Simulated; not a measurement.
ReO3(CN) in a box, plane waves

DFT PBE, spin-orbit coupling, plane waves, PAW, molecule in a box. The geometry was relaxed with Gaussian bases (PBE0; Re def2-SVP with ECP60, O def2-SVP, C def2-SVP, N def2-SVP).

```yaml
crystal:
  lattice:
    - [11.81, 0.0, 0.0]
    - [0.0, 11.81, 0.0]
    - [0.0, 0.0, 11.81]
  atoms:
    - { symbol: Re, position: [0.53804403, 0.46208975, 0.53804403] }
    - { symbol: O, position: [0.61910076, 0.54781795, 0.61910076] }
    - { symbol: O, position: [0.45231668, 0.38103302, 0.61910076] }
    - { symbol: O, position: [0.61910076, 0.38103302, 0.45231668] }
    - { symbol: C, position: [0.43785182, 0.56228196, 0.43785182] }
    - { symbol: "N", position: [0.38103302, 0.61910076, 0.38103302] }
basis:
  ecutwfc: 420
  ecutrho_ratio: 4
kpoints:
  mp_grid: { grid: [1, 1, 1] }
hamiltonian:
  xc: pbe
scf:
  occupations: { method: gaussian, width: 0.01 }
output:
  forces: true
  eigenvalues: true
  populations: true
  write_density: true
  write_potential: true
  elf: true
  volumetric_format: npy
magnetization:
  noncollinear: true
  spin_orbit: true
```

Command:
```sh
dft run input.yaml --threads 2 --pin off --max-ram 5120MiB --backend cpu --events-out ev --progress --plain --runs-dir out
```
It took 92 s on 2 threads of AMD EPYC (Zen 3), on a shared host, peak memory 2.1 GiB.

(1) How does the SCF go?

(2) Which levels lie next to the highest filled one (eV, counted from it)?

(3) What forces are left at this geometry, relaxed with Gaussian bases (eV/Å)?

The forces come from the other functional as well as from the basis.

## Answers

(1) 
```
SCF iter   1: F=—  HF=-13236.221325 eV  |F-HF|=—  |Δ(HF+E_count)|=         —  Δρ=4.12e-2
preconditioner: auto → Resta (q_TF=auto, 1.480 Å⁻¹)  ε∞=1.3  [insulator: Δε(μ)=5.676 eV  Ē_g=9.273 eV  σ=0.010 eV  W_gap=1.00  n_s
spin=Noncollinear: Resta preconditioning applied to the charge; magnetization (m_x, m_y, m_z) channels mix plain (no charge-respon
SCF iter   2: F=—  HF=-13230.175413 eV  |F-HF|=—  |Δ(HF+E_count)|=    6.05e0  Δρ=2.21e-2
SCF iter   3: F=—  HF=-13228.865195 eV  |F-HF|=—  |Δ(HF+E_count)|=    1.31e0  Δρ=1.02e-2
...
SCF iter   6: F=—  HF=-13228.590334 eV  |F-HF|=—  |Δ(HF+E_count)|=   3.35e-3  Δρ=4.69e-4
SCF iter   7: F=—  HF=-13228.589766 eV  |F-HF|=—  |Δ(HF+E_count)|=   5.68e-4  Δρ=1.42e-4
SCF iter   8: F=—  HF=-13228.589762 eV  |F-HF|=—  |Δ(HF+E_count)|=   3.83e-6  Δρ=5.60e-5
SCF iter   9: F=—  HF=-13228.589721 eV  |F-HF|=—  |Δ(HF+E_count)|=   4.14e-5  Δρ=5.59e-6
SCF iter  10: F=-13228.589721 eV  HF=-13228.589721 eV  |F-HF|=9.63e-9  |Δ(HF+E_count)|=   2.58e-7  Δρ=1.26e-6
```

(2) Filled: -0.78, -0.78, -0.66, -0.66, -0.34, -0.34, -0.21, -0.21, 0.00, 0.00. Empty: 3.78, 3.78, 4.02, 4.02, 5.74, 5.74, 6.62, 6.62.

(3) 
```
Re  -0.67  0.67 -0.67
O    0.59  0.59  0.59
O   -0.59 -0.59  0.59
O    0.59 -0.59 -0.59
C    0.42 -0.42  0.42
N   -0.34  0.34 -0.34
```
